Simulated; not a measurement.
Consider the substitution at a C–C bond: `BCCS` + `C=C=N` → `C=C=NCS` + `BC`.

Computed with an electronic-structure code on PBE0-D4/def2-TZVP structures; ΔE is electronic, products minus reactants. CCSD(T)/CBS is the MP2 limit (def2-TZVPP, def2-QZVPP) plus CCSD(T) − MP2 in def2-TZVPP, frozen cores. This one scheme is used for every species. Functionals use def2-TZVPP. Each species was taken in one conformer, which may not be the lowest.

| level | ΔE (kJ/mol) | difference from CCSD(T)/CBS |
| --- | --- | --- |
| PBE-D4 | 12.5 | -4.5 |
| r2SCAN | 14.2 | -2.8 |
| HF/def2-TZVPP | 13.8 | -3.2 |
| MP2/def2-TZVPP | 13.4 | -3.6 |
| SCS-MP2/def2-TZVPP | 12.8 | -4.2 |
| CCSD/def2-TZVPP | 16.6 | -0.4 |
| HF/def2-QZVPP | 13.9 | -3.1 |
| HF/CBS(def2) | 13.9 | -3.1 |
| MP2/CBS(def2) | 15.0 | -2.0 |
| CCSD/CBS(def2) | 18.2 | 1.2 |
| CCSD(T)/CBS | 17.0 | 0 |

Largest T1 diagnostic among the species: 0.015.

CCSD(T)/CBS has its own doubt, a few kJ/mol and more with outer-core shells, so smaller differences from it don't rank the levels.

Wall-clock times of runs on species here (6 to 11 atoms): PBE-D4/def2-TZVPP single point (4 runs), 0.6 to 4.1 s each; CCSD(T)/def2-TZVPP single point (4 runs), 4.2 s to 9.3 min each. They ran on 2 to 4 threads of Arm Neoverse V1 or Arm Neoverse V2 (where recorded). Some hosts were shared with other jobs. The program was a development build.
